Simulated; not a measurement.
Problem. Po60+, configuration [Ar] 3d6. All-electron calculation, Dirac Kohn-Sham, PBE, spin-unpolarised, spherical densities, point nucleus; open shells are shared between the two j in proportion to 2j + 1. Program: a radial shooting solver on a logarithmic mesh with Libxc functionals. Some entries of the table are withheld. Estimate them.

| orbital | occ. | eigenvalue (eV) | <1/r> (bohr^-1) | <r> (bohr) |
|---|---|---|---|---|
| 1s1/2 | 2 | -97224.66 | 105.4 | 0.01552 |
| 2s1/2 | 2 | -20798.26 | 26.29 | 0.06435 |
| 2p1/2 | 2 | (1) | 26.18 | 0.05266 |
| 2p3/2 | 4 | (2) | 20.62 | 0.06170 |
| 3s1/2 | 2 | -7720.497 | 10.04 | 0.1619 |
| 3p1/2 | 2 | -7460.898 | (3) | 0.1521 |
| 3p3/2 | 4 | -6849.668 | (4) | 0.1667 |
| 3d3/2 | 2.4 | -6463.446 | 8.337 | 0.1432 |
| 3d5/2 | 3.6 | -6329.255 | 8.015 | 0.1477 |

Solution. 
(1) 2p1/2 eigenvalue (eV): -20174.17
(2) 2p3/2 eigenvalue (eV): -17693.86
(3) 3p1/2 <1/r> (bohr^-1): 9.939
(4) 3p3/2 <1/r> (bohr^-1): 8.465

Timing: the calculation behind this needed 0.11 s of wall time on one thread (processor not recorded).
